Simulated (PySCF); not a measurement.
Spectrum to structure. The calculation used PySCF 2.14.0, density-fitted response routines, TDDFT wB97X-D/def2-SVPD, vertical, gas phase, core orbitals frozen in the response. Geometries: GFN2-xTB, one conformer each.

```csv
state,λ (nm),f
S1,310.0,0.0001
S2,254.8,0.660
S3,220.0,0.0002
S4,200.2,0.0001
S5,178.3,0.0077
S6,176.6,0.017
S7,168.6,0.0004
S8,165.9,0.0056
```

Triplets computed (Tamm–Dancoff): 2.45, 3.73, 5.15 eV.

Problem. Which candidate is it? All have the formula C6H5N.
A. `C=C=C/C=C/C#N`
B. `CC#C/C=C/C#N`
C. `C=C=C=C(C)C#N`

Solution. C. Its S1, at 4.00 eV, is the lowest among the candidates; the nearest of the others has S1 at 4.76 eV. S1 is HOMO-1→LUMO (99%). Löwdin shares by element: HOMO carbon 72% or more (atoms not listed hold the other 29%); LUMO carbon 74% or more (atoms not listed hold the other 26%). At the same level the other candidates give, for their lowest levels:
- `C=C=C/C=C/C#N`: 237 nm (f 0.990); 230 nm (f 0.000); 216 nm (f 0.000); 194 nm (f 0.000); 179 nm (f 0.000); T1 2.97 eV; HOMO -9.01, LUMO -0.38 eV
- `CC#C/C=C/C#N`: 260 nm (f 0.000); 248 nm (f 0.601); 197 nm (f 0.000); 192 nm (f 0.000); 182 nm (f 0.000); T1 2.96 eV; HOMO -9.08, LUMO -0.46 eV

Time and hardware: 3 timed runs behind this (TDDFT wB97X-D/def2-SVPD; inputs of 12 atoms) took 22 to 32 s of wall time each, on one thread of Arm Neoverse V1 or Arm Neoverse V2 (where recorded). Some hosts were shared, so the times are rough.
